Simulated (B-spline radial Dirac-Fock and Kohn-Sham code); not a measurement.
Core and valence levels of Am⁺

System: Am⁺, configuration [Rn] 5f5 6d2 7s1 (an excited configuration); nuclear rms radius 5.9048 fm (A = 243).

Model: Dirac-Fock ΔSCF + Breit + QED. Program: a B-spline atomic structure program. The model has no electron correlation. Energies are counted from the vacuum level. Subshells whose hole state is unreliable or did not converge are left out.

All terms are in eV, carry their sign (relaxation lowers the binding energy) and add up to the binding energy; ⟨r⟩ is the mean radius of the orbital in the initial state.

| subshell | −ε (Koopmans) | relaxation | Breit | QED | binding energy | ⟨r⟩ (bohr) |
| --- | --- | --- | --- | --- | --- | --- |
| 1s | 125923.7 | -108.87 | -537.07 | -287.46 | 124990.3 | 0.013 |
| 2s | 24016.3 | -65.69 | -67.73 | -48.56 | 23834.4 | 0.054 |
| 2p1/2 | 23160.0 | -71.76 | -112.18 | -4.55 | 22971.6 | 0.043 |
| 2p3/2 | 18660.9 | -65.02 | -58.33 | -6.50 | 18531.0 | 0.054 |
| 3s | 6225.0 | -37.92 | -13.54 | -11.40 | 6162.1 | 0.140 |
| 3p1/2 | 5835.2 | -39.60 | -22.84 | -1.41 | 5771.3 | 0.131 |
| 3p3/2 | 4779.6 | -35.88 | -11.05 | -1.76 | 4730.9 | 0.150 |
| 3d3/2 | 4169.9 | -39.73 | -9.90 | 0.78 | 4121.1 | 0.130 |
| 3d5/2 | 3961.2 | -38.53 | -6.53 | 0.27 | 3916.4 | 0.135 |
| 4s | 1674.5 | -18.52 | -3.13 | -3.05 | 1649.8 | 0.304 |
| 4p1/2 | 1495.8 | -18.72 | -5.42 | -0.30 | 1471.4 | 0.302 |
| 4p3/2 | 1212.7 | -16.77 | -2.22 | -0.41 | 1193.3 | 0.337 |
| 4d3/2 | 928.5 | -17.12 | -1.66 | 0.24 | 910.0 | 0.333 |
| 4d5/2 | 876.6 | -16.55 | -0.84 | 0.11 | 859.4 | 0.344 |
| 4f5/2 | 501.9 | -17.52 | -0.03 | 0.22 | 484.5 | 0.331 |
| 4f7/2 | 488.2 | -17.22 | 0.34 | 0.17 | 471.5 | 0.336 |
| 5s | 404.1 | -8.27 | -0.68 | -0.76 | 394.4 | 0.630 |
| 5p1/2 | 330.5 | -7.95 | -1.17 | -0.05 | 321.4 | 0.653 |
| 5p3/2 | 261.2 | -6.95 | -0.38 | -0.07 | 253.8 | 0.728 |
| 5d3/2 | 149.8 | -6.18 | -0.18 | 0.07 | 143.5 | 0.807 |
| 5d5/2 | 139.1 | -5.88 | -0.02 | 0.05 | 133.3 | 0.834 |
| 5f | 23.21 | -3.53 | 0.12 | 0.04 | 19.85 | 1.215 |
| 6p1/2 | 50.40 | -2.09 | -0.19 | 0.00 | 48.12 | 1.523 |
| 6p3/2 | 37.68 | -1.56 | -0.04 | 0.00 | 36.08 | 1.749 |
| 6d | 12.23 | -0.53 | 0.01 | 0.01 | 11.72 | 2.729 |
| 7s | 12.23 | -0.17 | -0.01 | -0.02 | 12.02 | 3.648 |

For the deepest level, K (1s), the Breit terms make up -0.430 % of the binding energy, QED -0.230 % and orbital relaxation -0.087 %.

Values without a named source are computed, but for edge energies of neutral atoms, which are taken from tables.
